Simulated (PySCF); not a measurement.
C2H7FOSi2.
Numbering: `[F:1]/[CH:2]=[CH:3]/[SiH2:4][O:5][SiH3:6]` (hydrogens: H7 on C2; H8 on C3; H9, H10 on Si4; H11, H12, H13 on Si6)

Geometry (PBE0-D3(BJ)/def2-SVP, Å), atoms numbered from 1 in this order:
```
atom  x, y, z in Å
F1    -3.186    1.508    0.539
C2    -2.042    0.908    0.236
C3    -1.912   -0.415    0.149
Si4   -0.288   -1.194   -0.286
O5     0.828    0.027   -0.454
Si6    2.351    0.547   -0.052
H7    -1.231    1.624    0.069
H8    -2.803   -1.026    0.336
H9    -0.387   -1.950   -1.570
H10    0.148   -2.146    0.783
H11    3.319   -0.591   -0.077
H12    2.769    1.580   -1.041
H13    2.343    1.146    1.316
```

Jobs on this species (13 atoms, 64 electrons) with PySCF (density fitting). Hardware of each: one thread, Arm Neoverse V1 (aarch64), shared host. The host was shared with other jobs, so the times are rough. Peak memory is the resident size of the whole Python process, interpreter and libraries included.

**Question.** Rank these jobs by wall time, shortest first.
A. PBE/pcSseg-1; shieldings; 151 basis functions
B. LC-wPBE/def2-SVPD; 10 singlets by full TDDFT, 4 Tamm–Dancoff triplets, polarisability, ΔSCF ions; 190 basis functions
C. HF/pcSseg-1; shieldings; 151 basis functions
D. PBE0/STO-3G; shieldings, charges and field gradients; 45 basis functions
E. B3LYP/pcSseg-1; shieldings; 151 basis functions

**Answer.** D (3.7 s), C (6.9 s), E (12 s), A (20 s), B (2.2 min).

All jobs:

```
 level and settings                                                                           work  basis functions  SCF cycles  wall time  peak memory
        PBE0/STO-3G                                        shieldings, charges and field gradients               45          13      3.7 s     0.47 GiB
        HF/pcSseg-1                                                                     shieldings              151          11      6.9 s     0.90 GiB
     B3LYP/pcSseg-1                                                                     shieldings              151          13       12 s     0.87 GiB
 BHandHLYP/pcSseg-1                                                                     shieldings              151          13       12 s     0.91 GiB
      PBE0/pcSseg-1                                                                     shieldings              151          13       14 s     0.90 GiB
       LDA/pcSseg-1                                                                     shieldings              151          16       17 s     0.81 GiB
       PBE/pcSseg-1                                                                     shieldings              151          16       20 s     0.80 GiB
CAM-B3LYP/def2-SVPD  10 singlets by full TDDFT, 4 Tamm–Dancoff triplets, polarisability, ΔSCF ions              190          13    2.0 min      1.0 GiB
  LC-wPBE/def2-SVPD  10 singlets by full TDDFT, 4 Tamm–Dancoff triplets, polarisability, ΔSCF ions              190          13    2.2 min     0.96 GiB
```

**Question.** What do all jobs in the table cost together?

**Answer.** About 5.6 min; the longest takes about 39 % of that, and about 36 times as long as the shortest.
